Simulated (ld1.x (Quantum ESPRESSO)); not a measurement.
actinium (Ac) TM: all-electron and pseudo phase curves

```json
{"Element": "actinium", "Generator": "ld1.x (Quantum ESPRESSO) 7.5", "Type": "norm-conserving Troullier–Martins (Kleinman–Bylander form)", "Functional": "PBE", "Relativity": "scalar-relativistic", "Frozen core": "[Xe] 4f14 5d10", "Valence charge": "11", "Reference configuration": "6s2 6p6 6d1.5 7s1.5 7p0", "Partial waves": "6s (bound): rc 1.60 bohr; 6p (bound): rc 2.95 bohr; 5f channel at -0.1 Ry: rc 3.30 bohr; 6d (bound): rc 3.55 bohr", "Local potential": "the d channel", "Core correction": "a·sin(br)/r model core inside 1.55 bohr"}
```

Occupied shells without a wave of their own: 7s. They enter only through the test configuration that unscreens the potential, and ld1.x also counts them in the model core charge.

The phase is arctan(r·u′/u) with u = r·R(r), unwrapped; energies in Ry, scanned from -5 to 5 Ry. A pole is an energy at which the radial function vanishes at the test radius. The pseudo phase is shifted by a multiple of π to meet the all-electron one at the reference energy, and phase errors are pseudo minus all-electron; the curves can meet again beyond the range given. Levels narrower than the energy grid can be missing from the lists of poles.

Question: For each channel, where are the poles, and over which energies does the pseudopotential scatter like the atom?

Answer:

| channel | radius (bohr) | reference energy (Ry) | poles, all-electron | poles, pseudo | unbroken range about the reference energy with phases within 0.05 rad | phase error 1 Ry above the reference energy (rad) |
| --- | --- | --- | --- | --- | --- | --- |
| s | 3.83 | -2.95 | -2.94, 0.98 | -2.94, 0.23, 2.14 | below -0.8 | -0.001 |
| p | 3.83 | -1.45 | -1.38, 2.07 | -1.38, 1.82 | below 0.0 | -0.008 |
| d | 3.83 | -0.15 | 0.34, 3.85 | 0.34, 3.54 | below 1.3 | -0.009 |
| f | 3.83 | -0.10 | 0.13, 2.49 | 0.14, 3.04 | below 0.6 | +0.156 |

The potential misses its own reference levels by up to 0.9 eV. ld1.x takes every shell without a wave as core, so the model core holds the 7s electrons as well and exchange and correlation see them twice. This cancels in the reference configuration, but the file is broken for other ones, and its errors say nothing about a proper core correction.

Phases in the s channel:

| E (Ry) | all-electron | pseudo |
| --- | --- | --- |
| -5.00 | 1.445 | 1.445 |
| -4.48 | 1.436 | 1.436 |
| -3.96 | 1.425 | 1.425 |
| -3.44 | 1.409 | 1.409 |
| -2.92 | -1.658 | -1.658 |
| -2.40 | -1.759 | -1.759 |
| -1.88 | -1.798 | -1.799 |
| -1.36 | -1.864 | -1.869 |
| -0.84 | -2.030 | -2.063 |
| -0.32 | -2.978 | -3.727 |
| 0.20 | -4.423 | -4.697 |
| 0.72 | -4.658 | -5.132 |
| 1.24 | -4.755 | -7.537 |
| 1.76 | -4.835 | -7.789 |
| 2.28 | -4.953 | -7.873 |
| 2.80 | -5.323 | -7.937 |
| 3.32 | -7.124 | -8.014 |
| 3.84 | -7.619 | -8.178 |
| 4.36 | -7.740 | -9.071 |
| 4.88 | -7.798 | -10.587 |

Timing: the calculation behind this took 5 s on one thread (processor not recorded).
